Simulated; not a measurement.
Results of a calculation; reference values are marked as such.
Rf V, 100 electrons, occupied as [Rn] 5f14.

Code: a radial shooting solver on a logarithmic mesh with Libxc functionals. Model: Dirac Kohn-Sham, PBE, spin-unpolarised, spherical densities, finite nucleus; Fermi nuclear charge, rms radius 5.95 fm (estimated from 0.836 A^(1/3) + 0.57 fm).

Energy parts (Ry):
part                        energy
total                  -77420.4238
kinetic                102703.0413
electron-nucleus      -206928.5661
Hartree                 28014.3844
exchange-correlation    -1209.2834

Orbitals (lengths in bohr, moments of r in powers of bohr; r(max) is where P^2 peaks):
[
 {"orbital": "1s1/2", "occ.": "2", "eigenvalue (Ry)": "-11551.04", "<r>": "0.01125", "<r^4>": "9.894e-08", "r(max)": "0.006357"},
 {"orbital": "2s1/2", "occ.": "2", "eigenvalue (Ry)": "-2268.438", "<r>": "0.04625", "<r^4>": "0.00001250", "r(max)": "0.03978"},
 {"orbital": "2p1/2", "occ.": "2", "eigenvalue (Ry)": "-2201.604", "<r>": "0.03662", "<r^4>": "6.793e-06", "r(max)": "0.02712"},
 {"orbital": "2p3/2", "occ.": "4", "eigenvalue (Ry)": "-1673.029", "<r>": "0.04863", "<r^4>": "0.00001646", "r(max)": "0.03777"},
 {"orbital": "3s1/2", "occ.": "2", "eigenvalue (Ry)": "-596.2667", "<r>": "0.1214", "<r^4>": "0.0004451", "r(max)": "0.1133"},
 {"orbital": "3p1/2", "occ.": "2", "eigenvalue (Ry)": "-564.5490", "<r>": "0.1130", "<r^4>": "0.0003663", "r(max)": "0.1039"},
 {"orbital": "3p3/2", "occ.": "4", "eigenvalue (Ry)": "-438.9359", "<r>": "0.1344", "<r^4>": "0.0006947", "r(max)": "0.1247"},
 {"orbital": "3d3/2", "occ.": "4", "eigenvalue (Ry)": "-389.1795", "<r>": "0.1151", "<r^4>": "0.0004255", "r(max)": "0.09487"},
 {"orbital": "3d5/2", "occ.": "6", "eigenvalue (Ry)": "-365.8449", "<r>": "0.1211", "<r^4>": "0.0005051", "r(max)": "0.1002"},
 {"orbital": "4s1/2", "occ.": "2", "eigenvalue (Ry)": "-164.4968", "<r>": "0.2612", "<r^4>": "0.008539", "r(max)": "0.2510"},
 {"orbital": "4p1/2", "occ.": "2", "eigenvalue (Ry)": "-149.4416", "<r>": "0.2575", "<r^4>": "0.008391", "r(max)": "0.2457"},
 {"orbital": "4p3/2", "occ.": "4", "eigenvalue (Ry)": "-114.7486", "<r>": "0.2977", "<r^4>": "0.01468", "r(max)": "0.2845"},
 {"orbital": "4d3/2", "occ.": "4", "eigenvalue (Ry)": "-91.11391", "<r>": "0.2903", "<r^4>": "0.01438", "r(max)": "0.2708"},
 {"orbital": "4d5/2", "occ.": "6", "eigenvalue (Ry)": "-85.11069", "<r>": "0.3016", "<r^4>": "0.01659", "r(max)": "0.2813"},
 {"orbital": "4f5/2", "occ.": "6", "eigenvalue (Ry)": "-53.97555", "<r>": "0.2826", "<r^4>": "0.01469", "r(max)": "0.2329"},
 {"orbital": "4f7/2", "occ.": "8", "eigenvalue (Ry)": "-52.26985", "<r>": "0.2879", "<r^4>": "0.01571", "r(max)": "0.2374"},
 {"orbital": "5s1/2", "occ.": "2", "eigenvalue (Ry)": "-41.08093", "<r>": "0.5261", "<r^4>": "0.1338", "r(max)": "0.5066"},
 {"orbital": "5p1/2", "occ.": "2", "eigenvalue (Ry)": "-34.68035", "<r>": "0.5391", "<r^4>": "0.1513", "r(max)": "0.5146"},
 {"orbital": "5p3/2", "occ.": "4", "eigenvalue (Ry)": "-25.38893", "<r>": "0.6224", "<r^4>": "0.2688", "r(max)": "0.5905"},
 {"orbital": "5d3/2", "occ.": "4", "eigenvalue (Ry)": "-16.04335", "<r>": "0.6732", "<r^4>": "0.3953", "r(max)": "0.6197"},
 {"orbital": "5d5/2", "occ.": "6", "eigenvalue (Ry)": "-14.68666", "<r>": "0.7008", "<r^4>": "0.4655", "r(max)": "0.6428"},
 {"orbital": "5f5/2", "occ.": "6", "eigenvalue (Ry)": "-4.22220", "<r>": "0.9193", "<r^4>": "1.928", "r(max)": "0.7351"},
 {"orbital": "5f7/2", "occ.": "8", "eigenvalue (Ry)": "-4.00071", "<r>": "0.9461", "<r^4>": "2.195", "r(max)": "0.7508"},
 {"orbital": "6s1/2", "occ.": "2", "eigenvalue (Ry)": "-8.46760", "<r>": "1.140", "<r^4>": "2.996", "r(max)": "1.049"},
 {"orbital": "6p1/2", "occ.": "2", "eigenvalue (Ry)": "-6.45889", "<r>": "1.247", "<r^4>": "4.452", "r(max)": "1.124"},
 {"orbital": "6p3/2", "occ.": "4", "eigenvalue (Ry)": "-4.90350", "<r>": "1.491", "<r^4>": "9.084", "r(max)": "1.333"},
 {"orbital": "6d3/2", "occ.": "0", "eigenvalue (Ry)": "-2.71233", "<r>": "1.982", "<r^4>": "30.43", "r(max)": "1.693"},
 {"orbital": "6d5/2", "occ.": "0", "eigenvalue (Ry)": "-2.58970", "<r>": "2.072", "<r^4>": "35.95", "r(max)": "1.776"},
 {"orbital": "7s1/2", "occ.": "0", "eigenvalue (Ry)": "-2.64396", "<r>": "2.589", "<r^4>": "76.07", "r(max)": "2.411"},
 {"orbital": "7p1/2", "occ.": "0", "eigenvalue (Ry)": "-2.14042", "<r>": "2.918", "<r^4>": "123.8", "r(max)": "2.720"},
 {"orbital": "7p3/2", "occ.": "0", "eigenvalue (Ry)": "-1.84667", "<r>": "3.315", "<r^4>": "205.1", "r(max)": "3.130"}
]

The highest occupied level is 5f7/2 at -54.432 eV. Summed over all electrons, <r^2> = 42.77 bohr^2, which gives a Langevin (diamagnetic) susceptibility term of -33.9 x 10^-6 cm^3/mol.

Time and hardware: the run behind this took 0.25 s of wall time on one thread (processor not recorded).
